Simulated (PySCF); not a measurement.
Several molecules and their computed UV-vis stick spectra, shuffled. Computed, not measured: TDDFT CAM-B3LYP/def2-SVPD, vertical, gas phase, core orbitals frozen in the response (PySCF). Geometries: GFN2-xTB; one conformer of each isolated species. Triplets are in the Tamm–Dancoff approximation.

A. `O[SiH2]O[SiH]1OCCO1`
B. `CCC1=CCC=CO1`
C. `O[Si@@H]1OC[C@@H](O[SiH3])O1`
D. `COCCC(C)(F)F`
E. `N[C@@H]1C=C[S@@](=O)CC1`

Lowest singlet levels (six at most, fewer where fewer were computed) with oscillator strengths:

1. 5.26 eV (f 0.010); 5.81 eV (f 0.010); 6.54 eV (f 0.003); 6.80 eV (f 0.029); 7.03 eV (f 0.016); 7.31 eV (f 0.000); T1 3.88 eV
2. 5.10 eV (f 0.027); 5.86 eV (f 0.009); 5.96 eV (f 0.020); 6.18 eV (f 0.030); 6.53 eV (f 0.012); 6.69 eV (f 0.015); T1 4.20 eV
3. 7.29 eV (f 0.022); 8.20 eV (f 0.013); 8.35 eV (f 0.039); 8.56 eV (f 0.027); 8.80 eV (f 0.011); 9.02 eV (f 0.012); T1 7.10 eV
4. 7.54 eV (f 0.001); 7.83 eV (f 0.007); 7.94 eV (f 0.000); 8.19 eV (f 0.013); 8.23 eV (f 0.006); 8.46 eV (f 0.037); T1 7.35 eV
5. 7.46 eV (f 0.007); 7.90 eV (f 0.004); 8.02 eV (f 0.030); 8.25 eV (f 0.010); 8.34 eV (f 0.030); 8.44 eV (f 0.038); T1 7.15 eV

Question: Which spectrum belongs to which structure?

Answer: 1 = B, 2 = E, 3 = D, 4 = A, 5 = C.
- A: S1 at 7.54 eV, HOMO→LUMO (47%), HOMO→LUMO+1 (37%); Löwdin shares by element: HOMO oxygen 56% or more, carbon 20% (atoms not listed hold the other 24%); LUMO silicon 34%, oxygen 20% or more, hydrogen 11% or more (atoms not listed hold the other 35%); HOMO -9.61 and LUMO 0.88 eV.
- B: S1 at 5.26 eV, HOMO→LUMO (51%), HOMO→LUMO+1 (45%); Löwdin shares by element: HOMO carbon 46% or more, oxygen 21% (atoms not listed hold the other 33%); LUMO carbon 43% or more (atoms not listed hold the other 57%); HOMO -7.32 and LUMO 1.27 eV.
- C: S1 at 7.46 eV, HOMO→LUMO+1 (80%); Löwdin shares by element: HOMO oxygen 36% or more, carbon 20%, silicon 10% or more (atoms not listed hold the other 34%); LUMO oxygen 37% or more, silicon 25% or more, hydrogen 16% or more (atoms not listed hold the other 22%); HOMO -9.63 and LUMO 0.77 eV.
- D: S1 at 7.29 eV, HOMO→LUMO (89%); Löwdin shares by element: HOMO oxygen 59%, carbon 19% or more, hydrogen 5% or more (atoms not listed hold the other 17%); LUMO carbon 34% or more, hydrogen 15% or more (atoms not listed hold the other 51%); HOMO -9.25 and LUMO 1.20 eV.
- E: S1 at 5.10 eV, HOMO→LUMO (86%); Löwdin shares by element: HOMO oxygen 46%, sulfur 31%, carbon 14% or more; LUMO carbon 53% or more, sulfur 16% (atoms not listed hold the other 31%); HOMO -8.06 and LUMO 0.31 eV.
A and C have S1 within 0.09 eV of each other; their strongest listed levels stand at 8.46 eV (f 0.037) and 8.44 eV (f 0.038).

Without π bonds the low states are Rydberg-like; a valence basis with one diffuse set may place them up to an eV too high.

Cost: 5 timed runs behind this (TDDFT CAM-B3LYP/def2-SVPD; inputs of 16 to 18 atoms) took 50 s to 2.2 min of wall time each (median 2.1 min), on one thread of Arm Neoverse N1 or Intel Xeon at 2.7 GHz (where recorded). Some hosts were shared, so the times are rough.
